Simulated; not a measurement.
`C[CH](O)[InH][SH]` + H₂O → `[OH][InH][SH]` + `CCO`  (formal hydrolysis of the In–C bond)

Program: an electronic-structure code. Geometries: PBE0-D4/def2-TZVP. ΔE: electronic, gas phase. CCSD(T)/CBS is the MP2 limit (def2-TZVPP, def2-QZVPP) plus CCSD(T) − MP2 in def2-TZVPP, frozen cores. This one scheme is used for every species. Functionals use def2-TZVPP. B3LYP here is the variant with VWN-RPA as its local correlation; programs differ in this. Elements past krypton have def2 core potentials. For In outer-core shells are correlated without core-valence functions, which leaves a few kJ/mol of doubt a bond. Each species was taken in one conformer, which may not be the lowest.

`C[CH](O)[InH][SH]`:

Cartesian coordinates in Å:
```
C 0.673 -1.409 0.631
C -0.446 -0.431 0.335
O -1.094 -0.713 -0.892
In 0.184 1.677 0.415
S -0.418 2.767 -1.635
H 1.493 -1.326 -0.090
H 0.300 -2.438 0.592
H 1.093 -1.234 1.626
H -1.225 -0.538 1.093
H -0.436 -0.718 -1.593
H 1.014 2.659 1.555
H -1.138 1.703 -2.037
```

H₂O:

Cartesian coordinates in Å:
```
O 0.073 0.028 0.381
H -0.110 -0.769 -0.122
H 0.037 0.741 -0.260
```

`[OH][InH][SH]`:

```xyz
6

O    -0.336    1.353    0.596
In    0.186   -0.090   -0.663
S     0.151   -2.144    0.514
H    -0.351    2.228    0.201
H     0.578    0.185   -2.297
H    -0.229   -1.531    1.649
```

`CCO`:

Z-matrix (Å, degrees):
```
C
C 1 1.513
H 1 1.092 2 110.6
H 1 1.093 2 110.8 3 120.4
H 1 1.095 2 111.1 3 -120.1
O 2 1.413 1 112.9 3 56.8
H 2 1.099 1 110.2 3 -178.8
H 2 1.093 1 110.3 3 -60.9
H 6 0.961 2 108.2 1 58.8
```

```
        level  ΔE (kJ/mol)
        B3LYP        -78.9
MP2/CBS(def2)        -66.4
```

**Question.** What does CCSD(T)/CBS give? (An estimate is asked.)

**Answer.** The calculation gave: -68.1 kJ/mol. The listed levels differ from it by -10.8, 1.7 kJ/mol.

Largest T1 diagnostic among the species: 0.016.

The D4 term adds +9.9 kJ/mol with B3LYP and +5.7 kJ/mol with PBE0; it sums over pairs of atoms, weighted by their polarisabilities, and B3LYP, whose exchange is more repulsive, gets the larger term. In def2-TZVPP, CCSD(T) changes the Hartree–Fock value by +29.8 kJ/mol (the triples alone add +3.7 kJ/mol) and MP2 changes it by +31.5 kJ/mol.

CCSD(T)/CBS has its own doubt, a few kJ/mol and more with outer-core shells, so smaller differences from it don't rank the levels.

Wall-clock times of runs on species here (3 to 12 atoms): PBE0-D4/def2-TZVPP single point (4 runs), 0.2 to 2.2 s each on 2 threads, plus one NVIDIA H100 GPU for one of the runs; CCSD(T)/def2-TZVPP single point (4 runs), 0.3 to 30 s each on 2 threads, plus one NVIDIA H100 GPU for 2 of the runs; MP2/def2-QZVPP single point (2 runs), 4.8 to 15 s each on 2 threads, plus one NVIDIA H100 GPU for one of the runs; PBE0-D4/def2-TZVP vibrational analysis (2 runs), 0.8 to 63 s each on 2 threads. The processor was AMD EPYC 7R13 (where recorded). Some hosts and some GPUs were shared, so the times are rough. The program was a development build.
